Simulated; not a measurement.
Consider the ligand exchange at the Si–S bond: `C#C[SiH2]S[SiH3]` + `[OH][Ga]([OH])[Br]` → `[OH][Ga]([Br])[O][SiH3]` + `C#C[SiH2]S`.

Computed with an electronic-structure code on PBE0-D4/def2-TZVP structures; ΔE is electronic, products minus reactants. CBS: MP2 limit from def2 TZ/QZ plus the TZ coupled-cluster correction, frozen cores. For Br, Ga outer-core shells are correlated without core-valence functions, which leaves a few kJ/mol of doubt a bond. Scalar relativity is left out up to krypton. Each species was taken in one conformer, which may not be the lowest.

```
                  species  CCSD/CBS(def2) energy (Eh)
       `C#C[SiH2]S[SiH3]`                 -1055.59949
     `[OH][Ga]([OH])[Br]`                 -4648.89743
`[OH][Ga]([Br])[O][SiH3]`                 -4939.21059
             `C#C[SiH2]S`                  -765.30057
```

Question: Work out ΔE.

Answer: ΔE = (-4939.21059) + (-765.30057) − (-1055.59949) − (-4648.89743) = -0.01424 Eh = -37.4 kJ/mol. CCSD(T)/CBS gives -32.9 kJ/mol.

Largest T1 diagnostic among the species: 0.012.

From PBE to PBE0 (25 % exact exchange), in def2-TZVPP and without D4, ΔE moves by −5.2 kJ/mol. In def2-TZVPP, CCSD(T) changes the Hartree–Fock value by +22.4 kJ/mol (the triples alone add +4.5 kJ/mol) and MP2 changes it by +27.2 kJ/mol. The D4 term adds +5.4 kJ/mol with B3LYP and +2.9 kJ/mol with PBE0; it sums over pairs of atoms, weighted by their polarisabilities, and B3LYP, whose exchange is more repulsive, gets the larger term.

B3LYP here is the variant with VWN-RPA as its local correlation; programs differ in this.

Wall-clock times of runs on species here (6 to 11 atoms): PBE0-D4/def2-TZVPP single point (4 runs), 0.9 to 8.5 s each on 2 to 4 threads; PBE0-D4/def2-TZVP vibrational analysis (3 runs), 27 s to 2 min each on 2 to 4 threads, plus one NVIDIA H100 GPU for one of the runs. They ran on various AMD EPYC and Arm Neoverse processors. The hosts and some GPUs were shared, so the times are rough. The program was a development build.
